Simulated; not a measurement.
The numbers below are computed, except where a source is named.
All-electron atom: Fr I in [Hg] 6p5 7s2 (not the ground configuration).

Code: a radial shooting solver on a logarithmic mesh with Libxc functionals. Model: scalar-relativistic Kohn-Sham, BLYP, spin-polarised, spherical densities, finite nucleus; open shells are filled with parallel spins first (spin-orbit coupling, left out, can overturn this in heavy ions); Fermi nuclear charge, rms radius 5.6951 fm.

Energy parts (eV):
part                       energy
total                  -659853.32
kinetic                 759041.37
electron-nucleus      -1656529.87
Hartree                 249300.15
exchange-correlation    -11664.96

Orbitals (lengths in bohr, moments of r in powers of bohr; r(90%) holds 90 % of the orbital's charge):
[
 {"orbital": "1s up", "occ.": "1", "eigenvalue (eV)": "-101321.7", "r(90%)": "0.0273", "<r>": "0.01480"},
 {"orbital": "1s down", "occ.": "1", "eigenvalue (eV)": "-101321.6", "r(90%)": "0.0273", "<r>": "0.01480"},
 {"orbital": "2s up", "occ.": "1", "eigenvalue (eV)": "-18541.20", "r(90%)": "0.0970", "<r>": "0.06222"},
 {"orbital": "2s down", "occ.": "1", "eigenvalue (eV)": "-18541.19", "r(90%)": "0.0970", "<r>": "0.06222"},
 {"orbital": "2p up", "occ.": "3", "eigenvalue (eV)": "-15682.12", "r(90%)": "0.0934", "<r>": "0.05718"},
 {"orbital": "2p down", "occ.": "3", "eigenvalue (eV)": "-15682.10", "r(90%)": "0.0934", "<r>": "0.05718"},
 {"orbital": "3s up", "occ.": "1", "eigenvalue (eV)": "-4576.523", "r(90%)": "0.236", "<r>": "0.1605"},
 {"orbital": "3s down", "occ.": "1", "eigenvalue (eV)": "-4576.506", "r(90%)": "0.236", "<r>": "0.1605"},
 {"orbital": "3p up", "occ.": "3", "eigenvalue (eV)": "-3770.322", "r(90%)": "0.245", "<r>": "0.1635"},
 {"orbital": "3p down", "occ.": "3", "eigenvalue (eV)": "-3770.303", "r(90%)": "0.245", "<r>": "0.1635"},
 {"orbital": "3d up", "occ.": "5", "eigenvalue (eV)": "-3008.158", "r(90%)": "0.230", "<r>": "0.1484"},
 {"orbital": "3d down", "occ.": "5", "eigenvalue (eV)": "-3008.140", "r(90%)": "0.230", "<r>": "0.1484"},
 {"orbital": "4s up", "occ.": "1", "eigenvalue (eV)": "-1109.829", "r(90%)": "0.501", "<r>": "0.3503"},
 {"orbital": "4s down", "occ.": "1", "eigenvalue (eV)": "-1109.801", "r(90%)": "0.501", "<r>": "0.3503"},
 {"orbital": "4p up", "occ.": "3", "eigenvalue (eV)": "-845.8275", "r(90%)": "0.542", "<r>": "0.3751"},
 {"orbital": "4p down", "occ.": "3", "eigenvalue (eV)": "-845.7974", "r(90%)": "0.542", "<r>": "0.3751"},
 {"orbital": "4d up", "occ.": "5", "eigenvalue (eV)": "-559.2025", "r(90%)": "0.580", "<r>": "0.3914"},
 {"orbital": "4d down", "occ.": "5", "eigenvalue (eV)": "-559.1692", "r(90%)": "0.580", "<r>": "0.3914"},
 {"orbital": "4f up", "occ.": "7", "eigenvalue (eV)": "-248.0415", "r(90%)": "0.622", "<r>": "0.3972"},
 {"orbital": "4f down", "occ.": "7", "eigenvalue (eV)": "-248.0053", "r(90%)": "0.622", "<r>": "0.3971"},
 {"orbital": "5s up", "occ.": "1", "eigenvalue (eV)": "-225.4192", "r(90%)": "1.06", "<r>": "0.7498"},
 {"orbital": "5s down", "occ.": "1", "eigenvalue (eV)": "-225.3419", "r(90%)": "1.06", "<r>": "0.7498"},
 {"orbital": "5p up", "occ.": "3", "eigenvalue (eV)": "-147.3663", "r(90%)": "1.21", "<r>": "0.8474"},
 {"orbital": "5p down", "occ.": "3", "eigenvalue (eV)": "-147.2907", "r(90%)": "1.21", "<r>": "0.8472"},
 {"orbital": "5d up", "occ.": "5", "eigenvalue (eV)": "-61.4277", "r(90%)": "1.52", "<r>": "1.034"},
 {"orbital": "5d down", "occ.": "5", "eigenvalue (eV)": "-61.2932", "r(90%)": "1.52", "<r>": "1.032"},
 {"orbital": "6s up", "occ.": "1", "eigenvalue (eV)": "-31.9887", "r(90%)": "2.49", "<r>": "1.742"},
 {"orbital": "6s down", "occ.": "1", "eigenvalue (eV)": "-31.4258", "r(90%)": "2.49", "<r>": "1.740"},
 {"orbital": "6p up", "occ.": "3", "eigenvalue (eV)": "-15.1995", "r(90%)": "3.19", "<r>": "2.189"},
 {"orbital": "6p down", "occ.": "2", "eigenvalue (eV)": "-14.6042", "r(90%)": "3.22", "<r>": "2.201"},
 {"orbital": "6d up", "occ.": "0", "eigenvalue (eV)": "-1.1949", "r(90%)": "7.21", "<r>": "4.465"},
 {"orbital": "6d down", "occ.": "0", "eigenvalue (eV)": "-1.0161", "r(90%)": "7.66", "<r>": "4.719"},
 {"orbital": "7s up", "occ.": "1", "eigenvalue (eV)": "-3.0579", "r(90%)": "7.13", "<r>": "4.863"},
 {"orbital": "7s down", "occ.": "1", "eigenvalue (eV)": "-2.9913", "r(90%)": "7.21", "<r>": "4.917"},
 {"orbital": "7p up", "occ.": "0", "eigenvalue (eV)": "-0.8876", "r(90%)": "11.0", "<r>": "7.310"},
 {"orbital": "7p down", "occ.": "0", "eigenvalue (eV)": "-0.8683", "r(90%)": "11.1", "<r>": "7.375"}
]

The highest occupied level is 7s down at -2.991 eV. The electron density at the nucleus is 4.461e+06 e/bohr^3 (large components only). The density falls to 0.001 e/bohr^3 at r = 5.56 bohr. Spin moment in Bohr magnetons: 1. Summed over all electrons, <r^2> = 112.6 bohr^2, which gives a Langevin (diamagnetic) susceptibility term of -89.1 x 10^-6 cm^3/mol.

The run behind this took 0.36 s on one thread (processor not recorded).
